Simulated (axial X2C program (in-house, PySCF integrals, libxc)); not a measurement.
# Which molecule has these constants?

Computed with an in-house relativistic program for diatomic molecules, spin-free (one-electron X2C) or two-component (2c: spin–orbit coupling with atomic mean-field Coulomb and Gaunt terms, which also bring small scalar terms), in Dyall basis sets with cores contracted in-house; open shells are unrestricted.

A two-component CCSD(T) calculation in a Dyall 3-zeta basis gave Re = 2.505 Å, ωe = 888.6 cm⁻¹, De = 1.77 eV, Ω = 0.

Which molecule is it?
A. CsH
B. RbH
C. LiH
D. FrH
E. KH

A. The others have KH 2.243 Å and 995.0 cm⁻¹ (Ω = 0); RbH 2.371 Å and 941.6 cm⁻¹ (Ω = 0); LiH 1.606 Å and 1396.0 cm⁻¹ (Ω = 0); FrH 2.541 Å and 895.0 cm⁻¹ (Ω = 0).

Frozen shells (counts by l): CsH Cs 4s3p2d, H none, 10 electrons correlated; KH K 2s1p, H none, 10 electrons correlated; RbH Rb 3s2p1d, H none, 10 electrons correlated; LiH Li 1s, H none, 2 electrons correlated; FrH Fr 5s4p3d1f, H none, 10 electrons correlated. Coupled cluster in natural virtuals with an MP2 remainder. Where the outer core of a metal is frozen, bonds come out longer and ionisation energies lower.

Each entry is the lowest single determinant of a limited PBE0 search at one distance. De goes to single-determinant-based atoms at the same level (for ions the charge split of lowest energy) and is withheld (n/a) where an atom does not fit its ground term or J level. Main or longest-lived isotopes.

Cost: 5 timed runs behind this (inputs of 2 atoms) took 0.46 to 22 s of wall time each (median 17 s), on 1 to 2 threads of Arm Neoverse V1 (where recorded). Some hosts were shared, so the times are rough.
